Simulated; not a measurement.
Values are calculated unless marked as measured or tabulated.
All-electron atom: Th+ in [Rn] 7s2 7p1 (not the ground configuration). Level of theory: Dirac Kohn-Sham, LDA (Slater exchange, Perdew-Wang correlation), spin-unpolarised, spherical densities, point nucleus; open shells fill j = l - 1/2 first (a radial shooting solver on a logarithmic mesh with Libxc functionals).

Normalised radial functions P(r) = r R(r) (large component), r in bohr:

r	7p1/2
0.0007707	0.0028
0.001061	0.0038
0.001462	0.0051
0.002013	0.0070
0.002772	0.0097
0.003817	0.0136
0.005257	0.0191
0.007239	0.0268
0.009969	0.0369
0.01373	0.0488
0.01891	0.0599
0.02604	0.0643
0.03585	0.0526
0.04938	0.0158
0.068	-0.0417
0.09439	-0.0870
0.13	-0.0626
0.179	0.0414
0.2465	0.1243
0.3395	0.0507
0.4675	-0.1296
0.6439	-0.1659
0.8867	0.0538
1.221	0.2786
1.682	0.1941
2.316	-0.1781
3.189	-0.5122
4.392	-0.5452
6.048	-0.3220
8.329	-0.1020
11.47	-0.0153

7p1/2: eigenvalue -7.679 eV, 5 radial nodes at r = 0.0543, 0.160, 0.373, 0.834, 2.02 bohr, <r> = 4.27 bohr, 90 % of the charge inside 6.11 bohr.

Timing: the run behind this needed 0.2 s of wall time on one thread of Arm Neoverse V2. The host was shared with other jobs.
